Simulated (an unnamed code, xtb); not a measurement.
**Ranking isomers of C3H3N3O**

6 gas-phase structures of C3H3N3O, from a drawn sample of its isomers (lower ones may exist). Each was relaxed with GFN2-xTB; where two conformers were screened, the lower at r2SCAN-D4/def2-SVP is listed:

A. `O=Cc1c[nH]nn1`, a singlet
B. `[H]/N=C/c1nnco1`, a singlet
C. `O=Cc1nnc[nH]1`, a singlet
D. `[H]/N=C\c1nnco1`, a singlet
E. `C=Nc1ncno1`, a singlet
F. `O=Cn1cncn1`, a singlet

Task: Make a reasoned guess at their ranking by r2SCAN-D4/def2-SVP single-point energy.

Result: Calculated order at r2SCAN-D4/def2-SVP: F (0.0), C (7.6), A (19.1), B (27.7), D (28.0), E (38.2) kcal/mol. Less than 1 kcal/mol parts B and D, so the order within that pair means little.

Energies above the lowest of each column, in kcal/mol; the last columns are at PBE0-D3(BJ)/def2-SVP geometries and were run for some of them only (a dash: not run or not comparable):

| structure | GFN2-xTB | HF/STO-3G | r2SCAN-D4/def2-SVP | PBE0-D3(BJ)/def2-SVP | CCSD(T)/def2-SVP + ΔMP2/def2-TZVPP |
| --- | --- | --- | --- | --- | --- |
| F | 0.0 | 0.0 | 0.0 | 0.0 | 0.0 |
| C | 11.8 | 8.2 | 7.6 | 8.0 | 7.0 |
| A | 24.9 | 16.5 | 19.1 | 19.3 | 18.9 |
| B | 24.4 | 15.1 | 27.7 | – | – |
| D | 23.4 | 14.4 | 28.0 | – | – |
| E | 28.6 | 20.3 | 38.2 | – | – |

Every level run on F puts it lowest or level with the lowest. Flexible structures stand in one conformer each, not always the lowest. Frequencies (GFN2-xTB) were run for A, C, F alone. ΔMP2 is the change of the MP2 energy from the smaller to the larger basis.

Over these structures GFN2-xTB departs from r2SCAN-D4/def2-SVP by 4.6 kcal/mol on average once a common shift is removed. The r2SCAN-D4/def2-SVP energy: about 1.7 s on a shared host (unnamed code).

Hardware used for the timed runs behind this: 2 threads of Arm Neoverse V2. The machines were shared with other jobs. The unnamed code was a development build.
